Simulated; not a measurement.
# Cost against result

The pair of Li⁺ (SMILES [Li+], atom 1) and C3H3N (SMILES C=CC#N, atoms 2–8), both closed shells, in one local arrangement (a lower one may exist), relaxed at PBE0-D4/def2-TZVP:

| atom | x (Å) | y (Å) | z (Å) |
| --- | --- | --- | --- |
| Li1 | -0.1491 | -0.1322 | -3.8101 |
| C2 | 0.4935 | -0.2706 | 1.4307 |
| C3 | -0.3718 | 0.3111 | 0.6013 |
| C4 | -0.2733 | 0.1490 | -0.8003 |
| N5 | -0.2145 | 0.0328 | -1.9439 |
| H6 | 1.3069 | -0.8910 | 1.0741 |
| H7 | 0.3985 | -0.1328 | 2.5007 |
| H8 | -1.1902 | 0.9336 | 0.9474 |

Interaction energies are counterpoise-corrected; the time is that of the whole pair.

Program: an electronic-structure code. Basis: as named in each row. Cores are frozen in the correlated methods. The outer core shell of Li, Na, Mg and K is correlated. B3LYP uses VWN-RPA correlation. Extrapolation: Hartree–Fock as exp(−7.88 √X), correlation as X^−2.97.

Times are rough, for one single point on 4 threads of a shared host (Arm Neoverse V2).

The estimate by CCSD(T) at an estimated basis limit (MP2 extrapolated from triple and quadruple zeta, plus CCSD(T) − MP2 in triple zeta) is -43.58 kcal/mol.

| method | basis | time (s) | interaction energy (kcal/mol) | method less estimate |
| --- | --- | --- | --- | --- |
| HF | STO-3G | under 1 | -55.65 | -12.06 |
| PBE-D4 | STO-3G | under 1 | -55.46 | -11.88 |
| SPW92 | def2-SVP | under 1 | -47.33 | -3.75 |
| B3LYP-D4 | 6-31G | under 1 | -48.28 | -4.70 |
| PBE-D4 | def2-SVP | under 1 | -45.91 | -2.33 |
| PBE0-D4 | def2-SVP | under 1 | -46.18 | -2.60 |
| CCSD(T) | def2-SVP | 1 | -42.16 | 1.42 |
| revPBE-D4 | def2-TZVPPD | 1 | -44.97 | -1.39 |
| PBE-D4 | def2-TZVPPD | 1 | -45.85 | -2.27 |
| BLYP-D4 | def2-TZVPPD | 1 | -46.49 | -2.91 |
| PBE0-D4 | def2-TZVPPD | 2 | -46.25 | -2.67 |
| B3LYP-D4 | def2-TZVPPD | 2 | -47.00 | -3.42 |
| HSE06-D4 | def2-TZVPPD | 2 | -46.25 | -2.67 |
| wB97M-V | def2-SVP | 2 | -45.31 | -1.73 |
| r2SCAN-D4 | def2-TZVPPD | 3 | -44.31 | -0.73 |
| B2PLYP | def2-TZVPPD | 4 | -45.43 | -1.84 |
| wB97X-V | def2-TZVPPD | 4 | -45.29 | -1.71 |
| wB97M-V | def2-TZVPPD | 5 | -45.17 | -1.59 |
| B97M-V | def2-TZVPPD | 6 | -45.20 | -1.62 |
| MP2 | def2-QZVPPD | 11 | -43.05 | 0.53 |
| CCSD(T) | def2-TZVPPD | 45 | -42.92 | 0.66 |

The T1 diagnostic stays at or below 0.016. The restricted Hartree–Fock reference is unstable towards an unrestricted one at one or more of these structures.
